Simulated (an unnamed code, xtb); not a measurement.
One start relaxed at several levels (xtb for GFN2-xTB, else the unnamed code in def2-TZVP; the unnamed code runs restricted): BH3(HNMe2) (intended: bonds 3 B–H, 1 B–N, 6 C–H, 2 C–N, 1 H–N), positions of C5 and N6 exchanged.

```xyz
14

B     -0.0851     1.5081    -0.2165
H      0.9165     1.9370    -0.7056
H     -0.9797     1.4146    -0.9991
H     -0.3935     2.0963     0.7743
C      0.2720    -0.0219     0.2734
N      0.8297    -0.8283    -0.8029
C     -0.8832    -0.6711     0.8784
H      1.0861    -1.8363    -0.4622
H      0.0952    -0.8970    -1.6033
H      1.7189    -0.3421    -1.1978
H      0.9841     0.1199     0.9852
H     -0.6360    -1.6671     1.2581
H     -1.6658    -0.7575     0.1267
H     -1.2594    -0.0546     1.6912
```
Charge 0, spin multiplicity 1.

Bonds are judged by distance (1.2 times the sum of covalent radii, 1.32 for bridging hydrogen, 1.5 where pieces are held stiffly; atoms across a flat four-ring of two O, N, S or halogen bridges, and doubly bridged s-block atoms, are not joined).

| level | first stationary point | lowering from it (kcal/mol) | final structure | point group | B–C bonds (Å) | C–C bonds (Å) | C–N bonds (Å) | lowest mode (cm⁻¹) | rough cost (core-s, shared machine) |
|---|---|---|---|---|---|---|---|---|---|
| GFN2-xTB | minimum | 0.0 | lost B–N, C–H, C–H, C–H …; formed B–C, C–C, C–H, N–H … (bonds: 1 B–C, 3 B–H, 1 C–C, 4 C–H, 1 C–N, 3 H–N) | C1 | 1.657 | 1.512 | 1.512 | 98 | - |
| PBE | minimum | 0.0 | lost B–N, C–H, C–H, C–H …; formed B–C, C–C, C–H, N–H … (bonds: 1 B–C, 3 B–H, 1 C–C, 4 C–H, 1 C–N, 3 H–N) | C1 | 1.629 | 1.519 | 1.538 | 186 | 500 |
| PBE0 | minimum | 0.0 | lost B–N, C–H, C–H, C–H …; formed B–C, C–C, C–H, N–H … (bonds: 1 B–C, 3 B–H, 1 C–C, 4 C–H, 1 C–N, 3 H–N) | C1 | 1.624 | 1.511 | 1.520 | 204 | 700 |

GFN2-xTB: Another start of this set ends 42.9 kcal/mol lower at this level (the intended structure, bonds 3 B–H, 1 B–N, 6 C–H, 2 C–N, 1 H–N; Cs).
PBE: Another start of this set ends 21.5 kcal/mol lower at this level (the intended structure, bonds 3 B–H, 1 B–N, 6 C–H, 2 C–N, 1 H–N; Cs).
PBE0: Another start of this set ends 22.7 kcal/mol lower at this level (the intended structure, bonds 3 B–H, 1 B–N, 6 C–H, 2 C–N, 1 H–N; Cs).
